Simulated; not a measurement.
Og, 118 electrons, occupied as [Rn] 5f14 6d8 7s2 7p6 7d2 (a chosen configuration; the ground configuration is not known). Calculated with a radial shooting solver on a logarithmic mesh with Libxc functionals: scalar-relativistic Kohn-Sham, LDA (Slater exchange, Perdew-Wang correlation), spin-polarised, spherical densities, finite nucleus; open shells are filled with parallel spins first (spin-orbit coupling, left out, can overturn this in heavy ions); Fermi nuclear charge, rms radius 6.14 fm (estimated from 0.836 A^(1/3) + 0.57 fm).

X-ray form factor f0, the Fourier transform of the density (f0(0) = 118):

sin(theta)/lambda (1/angstrom),f0 (electrons)
0.05,115.761
0.1,110.982
0.15,105.499
0.2,99.948
0.25,94.660
0.3,89.749
0.4,80.939
0.5,73.201
0.6,66.428
0.8,55.574
1,47.545
1.25,40.173
1.5,34.758
2,26.953

Time and hardware: the run behind this took 0.41 s (wall time) on one thread (processor not recorded).
